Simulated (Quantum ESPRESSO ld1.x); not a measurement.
Results of a calculation; reference values are marked as such.
Question: The mean radii <r> (bohr) of the occupied orbitals of an atom or ion are listed with their occupations. Code: ld1.x of Quantum ESPRESSO 7.5. Model: Dirac Kohn-Sham, LDA (Slater exchange, Perdew-Zunger correlation), spin-unpolarised, spherical densities, point nucleus.

orbital      occ.      <r>
1s1/2           2  0.01342
2s1/2           2  0.05494
2p1/2           2  0.04438
2p3/2           4  0.05440
3s1/2           2   0.1346
3p1/2    0.333333   0.1251
3p3/2    0.666667   0.1400

Name the element and its charge. Open shells, if any, are shared by 2j + 1.

Answer: Z = 93, neptunium, charge +80: Np80+ in [Ne] 3s2 3p1. The 1s radius gives Z: for a bare nucleus <r> = (2 gamma + 1)/(2Z) with gamma = sqrt(1 - (Z/c)^2), 0.01327 bohr for Z = 93, and screening makes it slightly larger (0.01342 here). The occupations add up to 13, and the charge is Z minus that.

Time and hardware: the calculation behind this took 0.58 s on one thread (processor not recorded).
